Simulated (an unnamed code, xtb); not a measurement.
Isomers of C2H7ClGe in order of energy

5 gas-phase structures of C2H7ClGe, found in a search over its isomers (lower ones may exist). Each was relaxed with GFN2-xTB; where two conformers were screened, the lower at r2SCAN-D4/def2-SVP is listed:

A. `C[CH2][GeH2][Cl]`, a singlet
B. `[CH3][GeH]([CH3])[Cl]`, a singlet
C. `ClC[CH2][GeH3]`, a singlet
D. `[CH3][GeH2][CH2]Cl`, a singlet
E. `C[C@H](Cl)[GeH3]`, a singlet

Problem. Make a reasoned guess at their ranking by r2SCAN-D4/def2-SVP single-point energy.

Solution. Calculated order at r2SCAN-D4/def2-SVP: B (0.000), A (0.433), D (1.677), C (1.852), E (1.886) eV. Less than 1 kcal/mol parts C and E, so the order within that pair means little.

Energies above the lowest of each column, in eV; the last columns are at PBE0-D3(BJ)/def2-SVP geometries and were run for some of them only (a dash: not run or not comparable):

```tsv
structure	GFN2-xTB	HF/STO-3G	r2SCAN-D4/def2-SVP	PBE0-D3(BJ)/def2-SVP	CCSD(T)/def2-SVP + ΔMP2/def2-TZVPP
B	0.018	0.000	0.000	0.000	0.000
A	0.000	0.480	0.433	0.396	0.501
D	1.642	1.816	1.677	1.677	1.676
C	1.506	2.016	1.852	–	–
E	1.441	2.118	1.886	–	–
```

CCSD(T)/def2-SVP + ΔMP2/def2-TZVPP puts B lowest of those it was run on; GFN2-xTB picks A. Flexible structures stand in one conformer each, not always the lowest. Frequencies (PBE0-D3(BJ)/def2-SVP) were run for A, B, D alone. The ΔMP2 step shifts differences by up to 0.158 eV, which makes them less sure. ΔMP2 is the change of the MP2 energy from the smaller to the larger basis.

Over these structures GFN2-xTB departs from r2SCAN-D4/def2-SVP by 0.192 eV on average once a common shift is removed. The r2SCAN-D4/def2-SVP energy: about 2.3 s on a shared host (unnamed code, xtb 6.7.1).

Hardware for the timed runs behind this: 2 threads of Arm Neoverse V2. The machines were shared with other jobs. The unnamed code was a development build.
